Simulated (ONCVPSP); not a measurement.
## PBE ONCV dataset for bismuth, scalar-relativistic all-electron reference.

Input for ONCVPSP 4.0.1:

```
# ATOM AND REFERENCE CONFIGURATION
# atsym  z   nc   nv     iexc    psfile
  Bi 83.00   13    2        4      upf
#
#   n    l    f
    1    0    2.00
    2    0    2.00
    2    1    6.00
    3    0    2.00
    3    1    6.00
    3    2   10.00
    4    0    2.00
    4    1    6.00
    4    2   10.00
    4    3   14.00
    5    0    2.00
    5    1    6.00
    5    2   10.00
    6    0    2.00
    6    1    3.00
#
# PSEUDOPOTENTIAL AND OPTIMIZATION
# lmax
    1
#
#   l,   rc,      ep,       ncon, nbas, qcut
    0    1.75    0.00    3    6    3.50
    1    1.85    0.00    3    6    3.80
#
# LOCAL POTENTIAL
# lloc, lpopt,  rc(5),   dvloc0
    4    1    1.15    0.00
#
# VANDERBILT-KLEINMAN-BYLANDER PROJECTORs
# l, nproj, debl
    0    2    3.90
    1    1    1.10
#
# MODEL CORE CHARGE
# icmod, fcfact, rcfact
    3    1.50    1.15
#
# LOG DERIVATIVE ANALYSIS
# epsh1, epsh2, depsh
   -2.00    5.00    0.02
#
# OUTPUT GRID
# rlmax, drl
    6.00    0.01
#
# TEST CONFIGURATIONS
# ncnf
    4
# nvcnf
#   n    l    f
    2
    6    0    2.00
    6    1    2.00
#
    2
    6    0    2.00
    6    1    1.00
#
    2
    6    0    2.00
    6    1    0.00
#
    2
    6    0    2.00
    6    1    2.50
#
```

Command:

```bash
oncvpsp.x < Bi.dat > Bi.out
```

Output (shortened: citation, most of the input echo, consistency checks and plot data are left out):

```
ONCVPSP  (Optimized Norm-Conservinng Vanderbilt PSeudopotential)
scalar-relativistic version 4.0.1

#   n    l    f        energy (Ha)
    1    0    2.00    -3.3327542E+03
    2    0    2.00    -5.9879428E+02
    2    1    6.00    -5.1208138E+02
    3    0    2.00    -1.4454215E+02
    3    1    6.00    -1.1977608E+02
    3    2   10.00    -9.4941820E+01
    4    0    2.00    -3.3177485E+01
    4    1    6.00    -2.5065335E+01
    4    2   10.00    -1.5804416E+01
    4    3   14.00    -5.6076719E+00
    5    0    2.00    -5.7986858E+00
    5    1    6.00    -3.5227282E+00
    5    2   10.00    -9.9525491E-01
    6    0    2.00    -5.3201880E-01
    6    1    3.00    -1.6798113E-01

Reference configufation results
  iterations    22
  all-electron total energy (Ha)   -2.15307709D+04

Begin loop to  construct optimized pseudo wave functions
and semi-local pseudopoentials for all angular momenta

   Wellstate for l =  0  n =  8
     eigenvalue =   3.3680
     asymptotic potential =   3.8680
     half-point radius =  3.1660

Calculating optimized projector #   1

 for l=   0

    Fraction of norm inside rc  0.295479
    Optimizing pswf for qcut=   3.49 a_B^-1,  ecut=   6.09 Ha
    Residual kinetic energy error=  2.82D-03 Ha
 ERROR pspot:  first pseudo wave function has node,          program will stop
 ERROR pspot: try changing psp parameters for this l
```

The run stopped because the optimised pseudo-wave of the first projector has a node, so the radial equation cannot be inverted for a potential.

The run took about 0.24 s on one core of a shared server CPU.
